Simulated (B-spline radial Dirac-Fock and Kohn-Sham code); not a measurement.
**Compton profile of U⁴⁴⁺**

System: the U⁴⁴⁺ ion, [Kr] 4d10 4f2.

The computed values come from a B-spline atomic structure program: the impulse approximation on relativistic Hartree-Fock (Dirac-Fock) wave functions, averaged over the configuration. pz is in atomic units of momentum; subshell profiles are per electron, for a selection of subshells; open shells are spread over both j values by their weights.

```csv
pz,J total,J 3s1/2,J 4s1/2,J 4d3/2,J 4f7/2
0,1.971,0.0577,0.105,0.0523,0.0400
0.67,1.965,0.0573,0.102,0.0523,0.0400
0.99,1.956,0.0568,0.0988,0.0523,0.0400
1.4,1.941,0.0559,0.0930,0.0523,0.0400
2.1,1.903,0.0537,0.0799,0.0523,0.0400
3.1,1.818,0.0494,0.0583,0.0519,0.0400
4.6,1.628,0.0410,0.0307,0.0493,0.0397
6.7,1.284,0.0282,0.0143,0.0386,0.0374
9.8,0.8327,0.0134,0.0125,0.0168,0.0276
14,0.5088,0.00542,0.00592,0.00380,0.0124
21,0.2650,0.00444,0.00136,0.00261,0.00216
31,0.1143,0.00210,0.000884,0.00109,0.000177
45,0.04350,0.000300,0.000123,0.000183,8.66e-06
66,0.01504,0.000141,4.15e-05,1.58e-05,< 1e-6
97,0.005061,9.19e-05,2.81e-05,< 1e-6,< 1e-6
140,0.001649,3.39e-05,1.04e-05,< 1e-6,< 1e-6
```

J(0) = 1.971. The 4d5/2 subshell gives the largest part, 16 %.

Mean momentum ⟨p⟩ by subshell (a.u.): 1s1/2 111, 2s1/2 39.6, 2p1/2 51.3, 2p3/2 41.3, 3s1/2 19.8, 3p1/2 23.5, 3p3/2 20.6, 3d3/2 24.7, 3d5/2 23.8, 4s1/2 11.4, 4p1/2 12.9, 4p3/2 11.8, 4d3/2 13.3, 4d5/2 12.9, 4f5/2 14.5, 4f7/2 14.3.
